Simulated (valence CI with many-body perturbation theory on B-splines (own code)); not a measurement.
E1 transitions of Mt VI

Method: relativistic CI+MBPT: four valence electrons over a frozen Dirac-Fock core [Rn] 5f14, a basis of 7 s, 7 p, 8 d, 6 f, 4 g, 1 h functions for each j, with the one-electron correlation potential Σ1 (screened to all orders), the two-electron term Σ2, the three-electron term Σ3, Breit, model QED; selected single and double excitations, second order for the rest, scaled by the run's own slope (own B-spline code, finite nucleus).

No measured levels were compared; by estimate terms of the open shell hold to 2 to 4 % of their energy, and close levels can change places; different configurations can be misplaced against each other by 1,000 to 8,000 cm⁻¹. Among the levels kept, up to 320 cm⁻¹ of a level comes from second order outside the variational space, and about a tenth of that is noise between levels of different J, which matters for small intervals. The start configuration was taken from a lighter ion of the sequence.

Lines 251 to 300 of 600 in falling wavelength, among levels below 251950 cm⁻¹, chosen from the strongest by gf and those to the six lowest levels. Wavelengths and rates use the calculated energies, so an error of 2000 cm⁻¹ moves a line at 71.55 nm by 1.4 % and its rate by three times that or more. Electric multipoles are in the length gauge, E1 and E2 with the static RPA response of the core. Weak lines are less certain than strong ones. Lines between different terms over intervals too small for the method are left out, as are lines whose strength nearly cancels. Where a level lies close to another of its J and parity, the split of strength between their lines is uncertain. The highest levels of a list are the least certain.

Levels are named by their leading jj configuration (3d3/2^4 stands for four electrons in 3d with j = 3/2), which in mixed levels can hold well under half, so a name can repeat and another be missing. Letters in brackets count levels of one name in rising energy.

```
λ vac (nm)                           Upper                       Lower   A (s⁻¹)  S (a.u.)
     71.55             (6d3/2^3 7p3/2) J=3            (6d3/2^3 7s) J=2  1.93e+09  2.44e+00
     71.55   (6d3/2^2 6d5/2 7p3/2) J=2 [f]     (6d3/2 6d5/2^3) J=3 [c]  1.17e+09  1.05e+00
     71.54   (6d3/2^2 6d5/2 7p3/2) J=2 [c]     (6d3/2 6d5/2^3) J=1 [a]  6.57e+08  5.94e-01
     71.53  (6d3/2 6d5/2 7s 7p1/2) J=4 [c]  (6d3/2^2 6d5/2 7s) J=4 [b]  3.05e+09  4.96e+00
     71.53   (6d3/2 6d5/2^2 7p3/2) J=4 [c]  (6d3/2 6d5/2^2 7s) J=5 [a]  1.27e+09  2.06e+00
     71.47   (6d3/2 6d5/2^2 7p1/2) J=3 [d]   (6d3/2^2 6d5/2^2) J=4 [b]  1.08e+09  1.36e+00
     71.40   (6d3/2^2 6d5/2 7p3/2) J=3 [e]  (6d3/2^2 6d5/2 7s) J=3 [c]  8.86e+08  1.11e+00
     71.38  (6d3/2 6d5/2 7s 7p1/2) J=4 [a]  (6d3/2^2 6d5/2 7s) J=3 [a]  3.14e+09  5.07e+00
     71.33   (6d3/2 6d5/2^2 7p1/2) J=5 [b]       (6d3/2^2 6d5/2^2) J=5  1.29e+09  2.55e+00
     71.25   (6d3/2^2 6d5/2 7p3/2) J=3 [c]  (6d3/2^2 6d5/2 7s) J=2 [b]  5.94e+08  7.42e-01
     71.23  (6d3/2 6d5/2 7s 7p1/2) J=1 [a]  (6d3/2^2 6d5/2 7s) J=2 [a]  1.34e+09  7.16e-01
     71.22   (6d3/2 6d5/2^2 7p1/2) J=3 [b]            (6d3/2^3 7s) J=2  1.13e+09  1.41e+00
     71.20   (6d3/2^2 6d5/2 7p3/2) J=3 [b]  (6d3/2^2 6d5/2 7s) J=2 [a]  1.58e+09  1.97e+00
     71.18   (6d3/2 6d5/2^2 7p3/2) J=2 [d]  (6d3/2 6d5/2^2 7s) J=1 [a]  1.01e+09  9.01e-01
     71.09  (6d3/2 6d5/2 7s 7p1/2) J=2 [a]  (6d3/2^2 6d5/2 7s) J=2 [c]  5.23e+08  4.63e-01
     71.08   (6d3/2^2 6d5/2 7p3/2) J=4 [c]  (6d3/2^2 6d5/2 7s) J=3 [c]  4.54e+09  7.25e+00
     71.08   (6d3/2^2 6d5/2 7p3/2) J=3 [a]  (6d3/2^2 6d5/2 7s) J=3 [a]  2.88e+09  3.57e+00
     71.05   (6d3/2 6d5/2^2 7p3/2) J=4 [a]  (6d3/2 6d5/2^2 7s) J=4 [a]  5.83e+08  9.30e-01
     71.00   (6d3/2 6d5/2^2 7p3/2) J=5 [a]  (6d3/2 6d5/2^2 7s) J=4 [a]  2.43e+09  4.72e+00
     71.00  (6d3/2 6d5/2 7s 7p1/2) J=2 [c]  (6d3/2^2 6d5/2 7s) J=3 [b]  1.74e+09  1.53e+00
     70.94   (6d3/2 6d5/2^2 7p3/2) J=5 [d]  (6d3/2 6d5/2^2 7s) J=4 [c]  3.47e+08  6.72e-01
     70.77   (6d3/2^2 6d5/2 7p1/2) J=2 [c]         (6d3/2^3 6d5/2) J=3  1.07e+09  9.33e-01
     70.69   (6d3/2 6d5/2^2 7p3/2) J=3 [a]     (6d3/2 6d5/2^3) J=3 [c]  8.57e+08  1.05e+00
     70.68  (6d3/2 6d5/2 7s 7p1/2) J=4 [b]  (6d3/2^2 6d5/2 7s) J=4 [a]  2.50e+09  3.92e+00
     70.67   (6d3/2^2 6d5/2 7p3/2) J=5 [a]   (6d3/2^2 6d5/2^2) J=4 [c]  1.30e+09  2.49e+00
     70.60   (6d3/2^2 6d5/2 7p3/2) J=3 [f]  (6d3/2 6d5/2^2 7s) J=4 [a]  8.14e+08  9.89e-01
     70.59      (6d5/2^2 7s 7p1/2) J=3 [a]  (6d3/2 6d5/2^2 7s) J=2 [b]  4.25e+08  5.16e-01
     70.58   (6d3/2 6d5/2^2 7p3/2) J=4 [f]  (6d3/2 6d5/2^2 7s) J=4 [c]  3.43e+08  5.36e-01
     70.58   (6d3/2^2 6d5/2 7p3/2) J=2 [e]  (6d3/2^2 6d5/2 7s) J=2 [b]  1.04e+09  9.04e-01
     70.58             (6d3/2^3 7p3/2) J=2            (6d3/2^3 7s) J=2  2.67e+09  2.32e+00
     70.54  (6d3/2 6d5/2 7s 7p1/2) J=2 [d]  (6d3/2^2 6d5/2 7s) J=2 [d]  8.34e+08  7.22e-01
     70.41   (6d3/2^2 6d5/2 7p3/2) J=2 [d]     (6d3/2 6d5/2^3) J=1 [a]  6.20e+08  5.34e-01
     70.35   (6d3/2 6d5/2^2 7p1/2) J=2 [b]   (6d3/2^2 6d5/2^2) J=2 [a]  1.33e+09  1.14e+00
     70.33      (6d3/2^2 7s 7p1/2) J=1 [d]   (6d3/2^2 6d5/2^2) J=2 [c]  1.25e+09  6.42e-01
     70.33   (6d3/2 6d5/2^2 7p3/2) J=5 [d]      (6d3/2 6d5/2^2 7s) J=6  1.09e+09  2.06e+00
     70.27   (6d3/2^2 6d5/2 7p3/2) J=1 [b]     (6d3/2 6d5/2^3) J=1 [a]  9.19e+08  4.72e-01
     70.26  (6d3/2 6d5/2 7s 7p1/2) J=2 [d]  (6d3/2^2 6d5/2 7s) J=3 [b]  8.24e+08  7.05e-01
     70.26  (6d3/2 6d5/2 7s 7p1/2) J=3 [c]  (6d3/2^2 6d5/2 7s) J=4 [a]  1.81e+09  2.17e+00
     70.26   (6d3/2 6d5/2^2 7p1/2) J=4 [c]       (6d3/2^2 6d5/2^2) J=5  6.74e+08  1.04e+00
     70.21      (6d5/2^2 7s 7p1/2) J=3 [b]  (6d3/2 6d5/2^2 7s) J=4 [c]  4.03e+08  4.81e-01
     70.21          (6d5/2^2 7s 7p1/2) J=4  (6d3/2 6d5/2^2 7s) J=3 [a]  1.14e+09  1.75e+00
     70.09  (6d3/2 6d5/2 7s 7p1/2) J=2 [a]  (6d3/2^2 6d5/2 7s) J=1 [a]  8.00e+08  6.80e-01
     70.08  (6d3/2 6d5/2 7s 7p1/2) J=2 [b]  (6d3/2^2 6d5/2 7s) J=2 [c]  1.11e+09  9.42e-01
     70.03   (6d3/2^2 6d5/2 7p1/2) J=3 [c]         (6d3/2^3 6d5/2) J=3  1.17e+09  1.39e+00
     69.94      (6d3/2^2 7s 7p1/2) J=1 [a]       (6d3/2^2 6d5/2^2) J=0  4.49e+08  2.28e-01
     69.86   (6d3/2 6d5/2^2 7p3/2) J=3 [a]  (6d3/2 6d5/2^2 7s) J=4 [a]  8.05e+08  9.48e-01
     69.84       (6d3/2^2 6d5/2 7p3/2) J=6         (6d3/2 6d5/2^3) J=5  2.02e+09  4.42e+00
     69.83   (6d3/2^2 6d5/2 7p3/2) J=3 [f]  (6d3/2^2 6d5/2 7s) J=3 [c]  1.02e+09  1.19e+00
     69.73   (6d3/2 6d5/2^2 7p3/2) J=5 [c]  (6d3/2 6d5/2^2 7s) J=4 [b]  3.03e+08  5.58e-01
     69.65      (6d3/2 6d5/2 7s 7p1/2) J=5  (6d3/2^2 6d5/2 7s) J=4 [a]  9.98e+08  1.83e+00
```

Time and hardware: the calculation behind this took 6.3 min on one thread of Intel Xeon at 2.3 GHz. The host was shared, so the time is rough.
